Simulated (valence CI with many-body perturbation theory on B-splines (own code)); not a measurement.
Level structure of Cf93+

Calculated by relativistic CI+MBPT: three valence electrons over a frozen Dirac-Fock core [He], a basis of 11 s, 11 p, 10 d, 8 f, 5 g, 2 h functions for each j, with the one-electron correlation potential Σ1, the two-electron term Σ2, the three-electron term Σ3, Breit, model QED; selected CI, second order for the rest, scaled by the run's own slope (own B-spline code, finite nucleus).

No measured spectrum was set against this ion. As an estimate, large intervals hold to a few tenths of a per cent, small ones and those within an open d or f shell to about a per cent.

Levels 136 to 180 of 197, with energies above the lowest level, (2s^2 2p1/2) J=1/2. "Leading %" is the weight of the configuration and term that name the level; weights of strongly mixed levels are sums over their largest components and can fall short, so below about 35 % the name and the second component can differ from the true leading terms, or belong to a minority configuration. In the jj column 3d3/2^4 stands for four electrons in 3d with j = 3/2. Lifetimes count E1, E2, E3, M1 and M2 decay at the calculated energies, and are blank where another channel may lead or the interval is too uncertain; long ones can be off by a factor of two.

```tsv
No.	Configuration	Term	J	E (× 10³ cm⁻¹)	Leading %	g	Lifetime	Leading jj
136	2p2.3d	2F	7/2	241490	70	1.103	123 as	2p1/2 2p3/2 3d5/2 (97 %)
137	2p2.3d	2D	3/2	241600	58	0.933	176 as	2p1/2 2p3/2 3d5/2 (100 %)
138	2p2.3d	2P	1/2	241650	55	1.267	172 as	2p1/2 2p3/2 3d5/2 (100 %)
139	2p2.4p	2P°	3/2	242360	37	1.318	1.33 fs	2p1/2^2 4p3/2 (98 %)
140	2p2.4d	2D	3/2	242550	44	0.783	1.25 fs	2p1/2^2 4d3/2 (98 %)
141	2p2.4d	2D	5/2	243920	38	1.185	423 as	2p1/2^2 4d5/2 (98 %)
142	2p2.4f	2F°	5/2	243980	43	0.841	863 as	2p1/2^2 4f5/2 (99 %)
143	2p2.4f	2F°	7/2	244600	39	1.128	896 as	2p1/2^2 4f7/2 (99 %)
144	2s2.5s	2S	1/2	255930	99	1.989	1.99 fs	2s^2 5s (99 %)
145	2s2.5p	2P°	1/2	256140	99	0.652	2.88 fs	2s^2 5p1/2 (99 %)
146	2s.2p.5s	4P°	1/2	258280	73	2.119	2.10 fs	2s 2p1/2 5s (100 %)
147	2s.2p.5p	4D	1/2	258480	62	0.485	1.75 fs	2s 2p1/2 5p1/2 (100 %)
148	2s.2p.5s	4P°	3/2	258600	56	1.488	2.08 fs	2s 2p1/2 5s (98 %)
149	2s.2p.5s	2P°	1/2	258650	84	0.863	2.18 fs	2s 2p1/2 5s (100 %)
150	2s.2p.5p	4D	3/2	258790	38	1.043	1.23 fs	2s 2p1/2 5p1/2 (99 %)
151	2s.2p.5p	4P	1/2	258860	38	1.607	2.14 fs	2s 2p1/2 5p1/2 (100 %)
152	2s2.5p	2P°	3/2	258940	97	1.326	6.15 fs	2s^2 5p3/2 (97 %)
153	2s2.5d	2D	3/2	259060	98	0.792	769 as	2s^2 5d3/2 (98 %)
154	2s2.5d	2D	5/2	259740	99	1.191	855 as	2s^2 5d5/2 (99 %)
155	2s2.5f	2F°	5/2	259800	99	0.847	1.58 fs	2s^2 5f5/2 (99 %)
156	2s2.5f	2F°	7/2	260120	99	1.134	1.69 fs	2s^2 5f7/2 (99 %)
157	2s2.5g	2G	7/2	260130	99	0.879	2.87 fs	2s^2 5g7/2 (99 %)
158	2s2.5g	2G	9/2	260320	99	1.102	2.95 fs	2s^2 5g9/2 (99 %)
159	2s.2p.5p	4P	3/2	261290	29	1.343	3.31 fs	2s 2p1/2 5p3/2 (100 %)
160	2s.2p.5d	4F°	3/2	261390	53	0.728	1.18 fs	2s 2p1/2 5d3/2 (100 %)
161	2s.2p.5p	2P	1/2	261610	44	1.382	1.70 fs	2s 2p1/2 5p3/2 (99 %)
162	2s.2p.5p	2D	5/2	261620	43	1.291	6.66 fs	2s 2p1/2 5p3/2 (100 %)
163	2s.2p.5p	2D	3/2	261620	37	1.282	2.33 fs	2s 2p1/2 5p3/2 (100 %)
164	2s.2p.5d	2F°	5/2	261710	38	0.973	2.05 fs	2s 2p1/2 5d3/2 (100 %)
165	2s.2p.5d	2D°	3/2	261730	28	0.976	732 as	2s 2p1/2 5d3/2 (100 %)
166	2s.2p.5d	4D°	1/2	261740	51	0.488	543 as	2s 2p1/2 5d3/2 (100 %)
167	2s.2p.5d	4D°	5/2	262090	26	1.211	854 as	2s 2p1/2 5d5/2 (100 %)
168	2s.2p.5f	4G	5/2	262140	43	0.845	1.62 fs	2s 2p1/2 5f5/2 (100 %)
169	2p2.5s	4P	1/2	262360	44	1.983	2.22 fs	2p1/2^2 5s (98 %)
170	2s.2p.5d	2F°	7/2	262410	43	1.205	854 as	2s 2p1/2 5d5/2 (100 %)
171	2s.2p.5d	2F°	5/2	262420	33	1.172	855 as	2s 2p1/2 5d5/2 (100 %)
172	2s.2p.5d	2P°	3/2	262430	40	1.164	857 as	2s 2p1/2 5d5/2 (100 %)
173	2s.2p.5f	4G	7/2	262450	32	1.121	1.69 fs	2s 2p1/2 5f7/2 (91 %)
174	2s.2p.5g	4H°	7/2	262460	41	0.879	2.87 fs	2s 2p1/2 5g7/2 (100 %)
175	2s.2p.5f	2G	7/2	262460	49	0.977	1.65 fs	2s 2p1/2 5f5/2 (91 %)
176	2s.2p.5f	4G	5/2	262470	31	0.895	1.61 fs	2s 2p1/2 5f5/2 (100 %)
177	2s.2p.5f	4F	3/2	262470	45	0.689	1.58 fs	2s 2p1/2 5f5/2 (100 %)
178	2p2.5p	2P°	1/2	262530	47	0.651	1.31 fs	2p1/2^2 5p1/2 (98 %)
179	2s.2p.5g	4F°	9/2	262650	26	1.102	2.94 fs	2s 2p1/2 5g9/2 (100 %)
180	2s.2p.5f	2G	9/2	262780	43	1.158	1.69 fs	2s 2p1/2 5f7/2 (100 %)
```

Where two levels of one J and parity lie close, their mixing, g and order are uncertain.

The calculation behind this took 52 s of wall time on one thread of Intel Xeon 6975P-C (Granite Rapids). The host was shared with other jobs, which can slow a run.
